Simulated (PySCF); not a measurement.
C₂H₅FO₂Si. Atoms are numbered in the order given.

```xyz
11

Si     0.3883    -1.2816     0.0000
F     -0.7186    -2.4631     0.0000
O     -0.5681     0.1340     0.0000
C      0.1037     1.3030     0.0000
C     -0.7979     2.5041     0.0000
O      1.3138     1.3238     0.0000
H      1.1674    -1.3826     1.2500
H      1.1674    -1.3826    -1.2500
H     -1.4519     2.4736     0.8850
H     -0.1991     3.4221     0.0000
H     -1.4519     2.4736    -0.8850
```
Charge 0, spin multiplicity 1.

The structure is a stationary point at B3LYP-D3(BJ)/def2-SVP. The values are those of a single conformer.

Level of theory: PBE0/def2-TZVP (PySCF).

Atomic charges (e):

```tsv
atom	Löwdin	meta-Löwdin	IAO	Mulliken
Si1	0.17	1.15	1.29	0.59
F2	-0.01	-0.50	-0.54	-0.32
O3	0.15	-0.57	-0.60	-0.32
C4	-0.52	0.54	0.55	0.33
C5	-0.26	-0.39	-0.48	-0.36
O6	0.12	-0.46	-0.46	-0.34
H7	-0.04	-0.11	-0.15	-0.02
H8	-0.04	-0.11	-0.15	-0.02
H9	0.15	0.15	0.18	0.15
H10	0.14	0.14	0.18	0.15
H11	0.15	0.15	0.18	0.15
```

Problem. Give the Mayer and Wiberg (Löwdin basis) orders of the bonds. (An estimate is asked for; the answer gives what the named calculation found.)

Solution. 
```
bond    Mayer  Wiberg
------  -----  ------
Si1–F2   1.10    1.72
Si1–O3   0.98    1.32
O3–C4    1.15    1.68
C4–C5    1.01    1.27
C4–O6    1.97    2.63
Si1–H7   0.94    0.95
Si1–H8   0.94    0.95
C5–H9    0.94    0.88
C5–H10   0.97    0.89
C5–H11   0.94    0.88
```
